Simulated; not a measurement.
Polarisability of the thorium ion Th+, [Rn] 6d1 7s2, at imaginary frequency. All-electron calculation, scalar-relativistic Kohn-Sham, LDA (Slater exchange, Perdew-Wang correlation), spin-polarised, spherical densities, finite nucleus; open shells are filled with parallel spins first (spin-orbit coupling, left out, can overturn this in heavy ions); Fermi nuclear charge, rms radius 5.7848 fm. Program: a radial shooting solver on a logarithmic mesh with Libxc functionals. Response by self-consistent Sternheimer equations with the Hartree and adiabatic LDA kernel, the relativistic mass of each level held fixed and spin-orbit coupling left out.

| w (hartree) | alpha1(iw) (bohr^3) |
|---|---|
| 0.00266 | 81.90 |
| 0.0143 | 81.50 |
| 0.0360 | 79.37 |
| 0.0697 | 73.21 |
| 0.118 | 61.53 |
| 0.186 | 46.32 |
| 0.280 | 31.96 |
| 0.413 | 21.10 |
| 0.605 | 13.67 |
| 0.892 | 8.613 |
| 1.35 | 5.117 |
| 2.12 | 2.774 |
| 3.59 | 1.319 |
| 6.94 | 0.4874 |
| 17.5 | 0.1105 |

Static values: alpha1 = 81.91 bohr^3 (12.14 angstrom^3; uncoupled 136.7). C6 = 1158, triple-dipole C9 = 66340 atomic units. One-pole (London) frequency 4 C6 / (3 alpha1^2) = 0.230 hartree, against 0.364 for minus the highest occupied eigenvalue.

The calculation behind this needed 2 s of wall time on one thread (processor not recorded).
